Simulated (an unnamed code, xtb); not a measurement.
GFN2-xTB against PBE0-D3(BJ) for Ca2O2, multiplicity 1. Each level is taken at its own relaxed geometries (xtb for GFN2-xTB; the unnamed code for the rest; where no basis is named, def2-TZVP; correlated levels with the program's default frozen cores; DFT functionals carry a dispersion term only where D3 is named).

The structure compared is the lowest at PBE0-D3(BJ) among those that both levels reach and that pass the checks made (modes over 15 cm⁻¹, clear bonding, no singlet with degenerate open orbitals and, where defined, T1 under 0.022 for singlets or 0.03 for open shells and <S²> within 0.1 of the pure value). Its geometry at GFN2-xTB:

```xyz
4

Ca    -0.0792     1.1044    -1.0137
O     -1.3481     0.2446     0.3718
Ca     0.0792    -1.1044     1.0137
O      1.3481    -0.2446    -0.3718
```
Charge 0, spin multiplicity 1.

```csv
quantity,GFN2-xTB,PBE0-D3(BJ),MP2
mean O–Ca bond (Å),2.066,___,2.069
highest mode (cm⁻¹),400,___,603
harmonic zero-point energy (kcal/mol),2.45,___,3.79
```

Problem. Estimate the withheld PBE0-D3(BJ) values from the levels shown.

Solution. 
- mean O–Ca bond (Å), PBE0-D3(BJ): 2.034
- highest mode (cm⁻¹), PBE0-D3(BJ): 634
- harmonic zero-point energy (kcal/mol), PBE0-D3(BJ): 3.94

GFN2-xTB − PBE0-D3(BJ): mean O–Ca bond (Å) +0.033; highest mode (cm⁻¹) -234; harmonic zero-point energy (kcal/mol) -1.49.

The ab initio and DFT runs are restricted. MP2 started from a stationary point reached with PBE0-D3(BJ)/def2-TZVP. Only some starts were tried; other isomers or loose complexes may lie lower. Modes are matched by rank, not by symmetry. 

PBE0-D3(BJ) is itself an approximate functional, so these are differences between two approximations. Differences are taken before rounding.
The multiplicity was held at 1; other spin states were not compared, and one may lie lower.
MP2: Frozen core orbitals: 12, fewer than the noble-gas cores hold.
Bonds are judged by distance (1.2 times the sum of covalent radii, 1.32 for bridging hydrogen, 1.5 where pieces are held stiffly; atoms across a flat four-ring of two O, N, S or halogen bridges, and doubly bridged s-block atoms, are not joined).
